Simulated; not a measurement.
`C[Si](F)(Cl)C#N` + H–F → `N#C[Si](F)(F)Cl` + CH₄ at 500 K and 1 bar (ligand exchange at the Si–C bond).

Program: an electronic-structure code. Geometries: PBE0-D4/def2-TZVP. ΔE: electronic, gas phase. CCSD(T)/CBS adds triple-zeta CCSD(T) − MP2 to the extrapolated MP2 energy (def2 sets, frozen cores). This one scheme is used for every species.

```tsv
species	CCSD(T)/CBS energy (Eh)	H − E (kJ/mol)	S (J/(mol·K))
`C[Si](F)(Cl)C#N`	-981.39630	181.3	429.0
H–F	-100.39570	39.4	188.7
`N#C[Si](F)(F)Cl`	-1041.37860	85.0	397.8
CH₄	-40.46206	135.6	206.8
```

H − E and S are ideal-gas, rigid-rotor, harmonic terms from PBE0-D4/def2-TZVP, for one conformer and one mirror image of each species. 1 Eh = 2625.50 kJ/mol, R = 8.31446 J/(mol·K).

By hand: ΔE, ΔH, ΔS and ΔG.

ΔE = (-1041.37860) + (-40.46206) − (-981.39630) − (-100.39570) = -0.04866 Eh = -127.8 kJ/mol. Δ(H − E) = 85.0 + 135.6 − 181.3 − 39.4 = -0.1, so ΔH = -127.9 kJ/mol. ΔS = 397.8 + 206.8 − 429.0 − 188.7 = -13.1 J/(mol·K). ΔG = -127.9 − 500 × (-13.1)/1000 = -121.4 kJ/mol.

By hand: the equilibrium constant, and the temperature at which ΔG would vanish if ΔH and ΔS stayed fixed.

log₁₀ K = −ΔG/(RT ln 10) = 12.7. ΔG = 0 at ΔH/ΔS = 9763 K, far beyond where these terms or the molecules hold.

The number of gas molecules stays the same, so ΔS is small and ΔH decides. A doubt of 5 kJ/mol in ΔE shifts log₁₀ K by 0.5 here. Other conformers and mirror images would add mixing entropy, several J/(mol·K) or more a flexible species. These are equilibria of isolated gas molecules and say nothing of rates. Largest T1 diagnostic: 0.012 (customary marks: 0.02 for closed shells, 0.045 for open ones).

Wall-clock times of runs on species here (2 to 9 atoms): PBE0-D4/def2-TZVP relaxation (4 runs), 0.76 to 25 s each on 2 to 4 threads, plus one NVIDIA H100 GPU for one of the runs; PBE0-D4/def2-TZVP vibrational analysis (4 runs), 1.2 s to 1.8 min each on 2 to 4 threads, plus one NVIDIA H100 GPU for one of the runs. They ran on AMD EPYC 7R13 or Arm Neoverse V2 (where recorded). Some hosts and some GPUs were shared with other jobs. The program was a development build.
